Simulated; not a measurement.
The numbers below are computed, except where a source is named.
The molybdenum ion Mo4+, configuration [Kr] 4d1.5 5s0.5 (fractional occupations, a model configuration). Level of theory: scalar-relativistic Kohn-Sham, r2SCAN, spin-polarised, spherical densities, finite nucleus; open shells are filled with parallel spins first (spin-orbit coupling, left out, can overturn this in heavy ions); meta-GGA in the generalised Kohn-Sham scheme; Fermi nuclear charge, rms radius 4.4091 fm (a radial shooting solver on a logarithmic mesh with Libxc functionals).

Local quantities along the radius. ELF = 1/(1 + alpha^2) is the electron localisation function; alpha = (tau - tau_W)/tau_unif compares the Pauli kinetic energy density with that of the uniform gas (summed over spins); -r V(r) is the screened charge that the Kohn-Sham potential of spin up presents (atomic units); s = |grad rho|/(2 (3 pi^2)^(1/3) rho^(4/3)) is the reduced gradient. tau is taken from the large components.

r (bohr)	ELF	alpha	-r V(r)	s
0.002775	0.999	0.02315	41.52	0.5157
0.003179	0.999	0.02400	41.44	0.5043
0.003672	0.999	0.02519	41.35	0.4954
0.004207	0.999	0.02663	41.25	0.4897
0.004858	0.999	0.02859	41.12	0.4865
0.005566	0.999	0.03095	40.99	0.4861
0.006428	0.999	0.03417	40.83	0.4884
0.007364	0.999	0.03810	40.65	0.4934
0.008505	0.998	0.04357	40.44	0.5017
0.009744	0.997	0.05045	40.21	0.5127
0.01125	0.996	0.06035	39.93	0.5280
0.01289	0.995	0.07329	39.64	0.5461
0.01489	0.991	0.09275	39.28	0.5697
0.01706	0.986	0.1195	38.91	0.5962
0.0197	0.974	0.1619	38.47	0.6288
0.02257	0.953	0.2231	38.01	0.6627
0.02607	0.905	0.3240	37.46	0.6992
0.02986	0.818	0.4719	36.87	0.7283
0.03449	0.667	0.7060	36.13	0.7411
0.03951	0.499	1.002	35.33	0.7194
0.04563	0.362	1.328	34.47	0.6438
0.05228	0.308	1.499	33.65	0.5268
0.06038	0.334	1.411	32.67	0.3953
0.06917	0.433	1.145	31.67	0.3109
0.07989	0.580	0.8516	30.60	0.2857
0.09153	0.698	0.6582	29.45	0.3121
0.1057	0.764	0.5557	28.13	0.3735
0.1211	0.767	0.5510	26.81	0.4485
0.1399	0.695	0.6629	25.35	0.5297
0.1602	0.538	0.9269	23.83	0.5788
0.1851	0.350	1.363	22.18	0.5440
0.212	0.278	1.612	20.68	0.4052
0.2448	0.351	1.361	19.06	0.2482
0.2805	0.528	0.9457	17.69	0.2044
0.324	0.696	0.6606	16.14	0.2571
0.3712	0.770	0.5462	14.66	0.3553
0.4286	0.771	0.5450	13.19	0.4889
0.4911	0.689	0.6711	11.93	0.6370
0.5672	0.473	1.055	10.55	0.7817
0.6498	0.248	1.739	9.498	0.7869
0.7504	0.199	2.008	8.653	0.5549
0.8597	0.370	1.304	7.890	0.3638
0.9929	0.666	0.7079	7.292	0.3792
1.138	0.786	0.5212	6.663	0.5118
1.314	0.777	0.5363	6.146	0.7130
1.505	0.670	0.7017	5.682	0.9545
1.738	0.459	1.086	5.236	1.265
1.991	0.264	1.669	4.946	1.580
2.3	0.170	2.209	4.816	1.882
2.635	0.165	2.252	4.715	2.205
3.043	0.200	2.000	4.617	2.855
3.486	0.231	1.825	4.557	4.095
4.026	0.211	1.935	4.215	6.664
4.613	0.135	2.531	3.856	11.53
5.327	0.053	4.245	3.799	22.77
6.104	0.014	8.511	3.920	48.23

On this mesh the ELF has minima near r = 0.052, 0.21, 0.75, 2.6 bohr, which separate the shells, and maxima near 0.12 (0.77), 0.43 (0.77), 1.1 (0.79), 3.5 (0.23).

The run behind this took 0.16 s of wall time on one thread of Arm Neoverse V2. The host was shared with other jobs.
